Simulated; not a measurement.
# Relaxing a trial structure of C2H5BFGa

The starting geometry of this gas-phase singlet was optimised with GFN2-xTB.

```xyz
10

C     0.7786   -0.4061    2.8809
C     0.8160    0.6027    1.7286
B    -0.2873    0.7177    2.8933
F    -1.7292    0.2906    2.3238
Ga   -1.6101    1.5609    0.7611
H    -0.4361    1.6106    3.6373
H     1.6163   -0.3717    3.5643
H     0.5395   -1.4210    2.5960
H     1.6832    1.2550    1.6997
H     0.6447    0.1274    0.7574
```

Where would you expect an optimisation with B3LYP-D3(BJ)/def2-SVP to take it?

A bond breaks, giving a structure given below by its coordinates. Distances that change by over a tenth: C2–Ga5 (2.78 → 2.29 Å), B3–F4 (1.61 → 1.39 Å), B3–Ga5 (2.65 → 2.37 Å). Contacts that open: F4–Ga5 (2.02 → 2.74 Å).

The energy falls by 0.37 eV over 14 steps:

```json
{"step": "1", "E − E(last) (eV)": "0.368"}
{"step": "2", "E − E(last) (eV)": "0.221"}
{"step": "4", "E − E(last) (eV)": "0.052"}
{"step": "5", "E − E(last) (eV)": "0.024"}
{"step": "7", "E − E(last) (eV)": "0.009"}
{"step": "8", "E − E(last) (eV)": "0.005"}
{"step": "10", "E − E(last) (eV)": "0.000"}
{"step": "11", "E − E(last) (eV)": "0.000"}
{"step": "13", "E − E(last) (eV)": "0.000"}
{"step": "14", "E − E(last) (eV)": "0.000"}
```

Final geometry (Å):

```xyz
10

C     0.7722   -0.3414    2.8923
C     0.6749    0.4934    1.5862
B    -0.5298    0.4800    2.8398
F    -1.7475   -0.0745    2.4476
Ga   -0.8155    2.1999    1.2298
H    -0.6517    1.5709    3.4137
H     1.5963   -0.0450    3.5468
H     0.7008   -1.4248    2.7491
H     1.4997    1.2131    1.4585
H     0.5164   -0.1056    0.6784
```

Frequencies at the end are all real (lowest 54 cm⁻¹). Run with an electronic-structure code, 34 s on 2 threads of Arm Neoverse V2, on a shared host.
